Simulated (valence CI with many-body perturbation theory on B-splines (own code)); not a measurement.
# Hs101+: calculated level list

Calculated by valence CI with perturbative core correlation (CI+MBPT): five valence electrons over a frozen Dirac-Fock core [He], a basis of 9 s, 9 p, 8 d, 6 f, 3 g, 1 h functions for each j, with the one-electron correlation potential Σ1, the two-electron term Σ2, the three-electron term Σ3, Breit, model QED; selected CI, second order for the rest (own B-spline code, finite nucleus).

No measured spectrum was set against this ion. As an estimate, large intervals hold to a few tenths of a per cent, small ones and those within an open d or f shell to about a per cent. Among the levels kept, up to 1500 cm⁻¹ of a level comes from second order outside the variational space, and about a tenth of that is noise between levels of different J, which matters for small intervals.

Levels 46 to 81 of 81, with energies above the lowest level, (2s^2 2p1/2^2 2p3/2) J=3/2. "Leading %" is the weight of the configuration and term that name the level; weights of strongly mixed levels are sums over their largest components and can fall short. In the jj column 3d3/2^4 stands for four electrons in 3d with j = 3/2.

```
No.  Configuration  Term    J  E (eV)  Leading %   Second component                      Leading jj
 46       2s²2p²3p   ²D°  3/2   29936         52  21 % 2s²2p²3p ²P°  2s^2 2p1/2 2p3/2 3p3/2 (100 %)
 47       2s²2p²3p   ²F°  7/2   29936         66  34 % 2s²2p²3p ⁴D°  2s^2 2p1/2 2p3/2 3p3/2 (100 %)
 48       2s²2p²3p   ⁴S°  3/2   29984         36  29 % 2s²2p²3p ²D°  2s^2 2p1/2 2p3/2 3p3/2 (100 %)
 49       2s²2p²3p   ²D°  5/2   29988         68  14 % 2s²2p²3p ²F°  2s^2 2p1/2 2p3/2 3p3/2 (100 %)
 50       2s²2p²3p   ²P°  1/2   30035         88   8 % 2s²2p²3p ⁴D°  2s^2 2p1/2 2p3/2 3p3/2 (100 %)
 51       2s²2p²3d    ⁴F  5/2   30092         48   42 % 2s²2p²3d ²F  2s^2 2p1/2 2p3/2 3d3/2 (100 %)
 52       2s²2p²3d    ⁴F  3/2   30097         43   26 % 2s²2p²3d ²P  2s^2 2p1/2 2p3/2 3d3/2 (100 %)
 53       2s²2p²3d    ²G  7/2   30106         58   25 % 2s²2p²3d ²F  2s^2 2p1/2 2p3/2 3d3/2 (100 %)
 54       2s²2p²3d    ⁴D  1/2   30112         74   17 % 2s²2p²3d ²P  2s^2 2p1/2 2p3/2 3d3/2 (100 %)
 55       2s²2p²3d    ²D  5/2   30126         39   26 % 2s²2p²3d ²F  2s^2 2p1/2 2p3/2 3d3/2 (100 %)
 56       2s²2p²3d    ²D  3/2   30131         48   19 % 2s²2p²3d ²P  2s^2 2p1/2 2p3/2 3d3/2 (100 %)
 57       2s²2p²3d    ²P  1/2   30151         40   27 % 2s²2p²3d ⁴P  2s^2 2p1/2 2p3/2 3d3/2 (100 %)
 58        2s2p³3p    ⁴D  7/2   30488         51    23 % 2s2p³3p ⁶P   2s 2p1/2^2 2p3/2 3p3/2 (99 %)
 59        2s2p³3p    ²P  3/2   30511         33    27 % 2s2p³3p ⁴P   2s 2p1/2^2 2p3/2 3p3/2 (99 %)
 60        2s2p³3p    ⁴P  5/2   30541         39    20 % 2s2p³3p ²D   2s 2p1/2^2 2p3/2 3p3/2 (99 %)
 61        2s2p³3p    ²P  1/2   30553         42    21 % 2s2p³3p ⁴P  2s 2p1/2^2 2p3/2 3p3/2 (100 %)
 62       2s²2p²3d    ⁴D  7/2   30639         47   37 % 2s²2p²3d ⁴F   2s^2 2p1/2 2p3/2 3d5/2 (99 %)
 63       2s²2p²3d    ²G  9/2   30648         66   34 % 2s²2p²3d ⁴F  2s^2 2p1/2 2p3/2 3d5/2 (100 %)
 64        2s2p³3d   ⁴D°  5/2   30654         29   15 % 2s2p³3d ⁶D°  2s 2p1/2^2 2p3/2 3d3/2 (100 %)
 65        2s2p³3p    ²D  5/2   30656         27    18 % 2s2p³3p ⁴P   2s 2p1/2^2 2p3/2 3p3/2 (83 %)
 66       2s²2p²3d    ²P  3/2   30659         44   20 % 2s²2p²3d ⁴P   2s^2 2p1/2 2p3/2 3d5/2 (90 %)
 67       2s²2p²3d    ²F  5/2   30663         42   18 % 2s²2p²3d ²D   2s^2 2p1/2 2p3/2 3d5/2 (98 %)
 68        2s2p³3d   ²F°  7/2   30663         29   21 % 2s2p³3d ⁴F°  2s 2p1/2^2 2p3/2 3d3/2 (100 %)
 69        2s2p³3d   ⁴D°  3/2   30667         30   20 % 2s2p³3d ⁶D°  2s 2p1/2^2 2p3/2 3d3/2 (100 %)
 70        2s2p³3d   ⁴P°  1/2   30681         46   22 % 2s2p³3d ⁶D°  2s 2p1/2^2 2p3/2 3d3/2 (100 %)
 71       2s²2p²3d    ²D  5/2   30688         35   34 % 2s²2p²3d ⁴P   2s^2 2p1/2 2p3/2 3d5/2 (84 %)
 72       2s²2p²3d    ²F  7/2   30688         72   15 % 2s²2p²3d ⁴F  2s^2 2p1/2 2p3/2 3d5/2 (100 %)
 73        2s2p³3p    ⁴P  1/2   30690         16    14 % 2s2p³3p ²S   2s 2p1/2^2 2p3/2 3p3/2 (70 %)
 74        2s2p³3p    ²P  3/2   30695         31    10 % 2s2p³3p ⁴D   2s 2p1/2^2 2p3/2 3p3/2 (80 %)
 75       2s²2p²3d    ²D  3/2   30712         51   26 % 2s²2p²3d ²P   2s^2 2p1/2 2p3/2 3d5/2 (90 %)
 76       2s²2p²3d    ²P  1/2   30724         38   28 % 2s²2p²3d ²S   2s^2 2p1/2 2p3/2 3d5/2 (70 %)
 77        2s2p³3d   ²D°  3/2   30814         41   17 % 2s2p³3d ⁴D°  2s 2p1/2^2 2p3/2 3d3/2 (100 %)
 78        2s2p³3d   ²F°  5/2   30817         38   20 % 2s2p³3d ⁴G°  2s 2p1/2^2 2p3/2 3d3/2 (100 %)
 79        2s2p³3d   ²P°  1/2   30835         43   43 % 2s2p³3d ⁴D°  2s 2p1/2^2 2p3/2 3d3/2 (100 %)
 80       2s²2p²5s    ⁴P  1/2   31011         45   33 % 2s²2p²5s ²S         2s^2 2p1/2^2 5s (100 %)
 81       2s²2p²5p   ²P°  1/2   31047         48  37 % 2s²2p²5p ⁴D°      2s^2 2p1/2^2 5p1/2 (100 %)
```

Time and hardware: the run behind this took 2.7 min of wall time on one thread of Arm Neoverse V2. The host was shared with other jobs.
